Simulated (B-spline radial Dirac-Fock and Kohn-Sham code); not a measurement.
Magnetic form factor of the 5d shell of Cm¹⁹⁺

System: Cm¹⁹⁺ in the configuration [Xe] 4f14 5d9.

The run's input, task.json:

```json
{"items": [{
  "Z": 96,
  "q": 19,
  "cfg": [[1, 0, 2], [2, 0, 2], [2, 1, 6], [3, 0, 2], [3, 1, 6], [3, 2, 10], [4, 0, 2], [4, 1, 6], [4, 2, 10], [4, 3, 14], [5, 0, 2], [5, 1, 6], [5, 2, 9]],
  "A": 247,
  "rrms": 5.8153,
  "do": ["scatter"],
  "s": [0.0, 0.05, 0.1, 0.15, 0.2, 0.25, 0.3, 0.35, 0.4, 0.45, 0.5, 0.6, 0.7, 0.8, 0.9, 1.0, 1.1, 1.2, 1.4, 1.6, 1.8, 2.0, 2.5, 3.0, 3.5, 4.0, 5.0, 6.0],
  "pz": [0, 0.1, 0.13, 0.18, 0.24, 0.32, 0.43, 0.57, 0.76, 1.0, 1.4, 1.8, 2.4, 3.2, 4.3, 5.8, 7.8, 10.0, 14.0, 19.0, 25.0],
  "hv_scatter": [1000, 5000, 8047.8, 10000, 17479.3, 100000, 200000, 1000000]
}]}
```

Launch: `python xray_run.py task.json out`

These are calculated numbers from a radial B-spline solver; the model is relativistic Hartree-Fock (Dirac-Fock) wave functions, averaged over the configuration. ⟨j_K⟩ is the integral of the 5d radial density with the spherical Bessel function j_K(4πsr), s = sin θ/λ.

```
s (Å⁻¹)     ⟨j0⟩     ⟨j2⟩    ⟨j4⟩
      0   1.0000   0.0000  0.0000
   0.05   0.9885   0.0046  0.0000
    0.1   0.9547   0.0180  0.0001
   0.15   0.9005   0.0391  0.0006
    0.2   0.8289   0.0661  0.0017
   0.25   0.7440   0.0970  0.0039
    0.3   0.6500   0.1294  0.0076
   0.35   0.5515   0.1608  0.0130
    0.4   0.4531   0.1892  0.0204
   0.45   0.3585   0.2127  0.0297
    0.5   0.2712   0.2299  0.0407
    0.6   0.1271   0.2434  0.0662
    0.7   0.0306   0.2295  0.0926
    0.8  -0.0204   0.1948  0.1150
    0.9  -0.0355   0.1488  0.1293
      1  -0.0272   0.1010  0.1338
    1.1  -0.0075   0.0586  0.1284
    1.2   0.0144   0.0258  0.1152
    1.4   0.0449  -0.0076  0.0759
    1.6   0.0500  -0.0086  0.0368
```

Radial moments of the shell: ⟨r²⟩ = 0.6272, ⟨r⁴⟩ = 0.5564, ⟨r⁶⟩ = 0.6463 in powers of bohr.
